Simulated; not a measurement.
Reactions of CH₆BFOSi, SMILES `B[SiH2]C(O)F`.

Program: an electronic-structure code. Geometries: PBE0-D4/def2-TZVP. ΔE: electronic, gas phase. CCSD(T)/CBS adds triple-zeta CCSD(T) − MP2 to the extrapolated MP2 energy (def2 sets, frozen cores). This one scheme is used for every species. Functionals use def2-TZVPP. B3LYP here is the variant with VWN-RPA as its local correlation; programs differ in this. def2 core potentials past Kr. For In outer-core shells are correlated without core-valence functions, which leaves a few kJ/mol of doubt a bond. Each species was taken in one conformer, which may not be the lowest.

```csv
reaction,CCSD(T)/CBS(def2) (kJ/mol)
`B[SiH2]C(O)F` + `CCO` → `B[SiH2]OCC` + `OCF`,-113
`B[SiH2]C(O)F` + H₂ → `OC(F)[SiH3]` + BH₃,-33
`B[SiH2]C(O)F` + H₂S → `OC(F)[SiH2]S` + BH₃,-81
`B[SiH2]C(O)F` + `F[CH2][InH2]` → `B[SiH2][CH2][InH2]` + `OC(F)F`,?
```

(1) Fill in the missing values. (Estimate.)

Largest T1 diagnostic: 0.013, for `B[SiH2][CH2][InH2]`.

Results:

(1) Computed: `B[SiH2]C(O)F` + `F[CH2][InH2]` → `B[SiH2][CH2][InH2]` + `OC(F)F`: -139.5 kJ/mol.

Wall-clock times of runs on species here: PBE0-D4/def2-TZVP vibrational analysis (10 runs), 0.15 s to 3.8 min each. They ran on 2 to 4 threads of various Arm Neoverse and Intel Xeon processors (where recorded). Some shared hosts; development build.
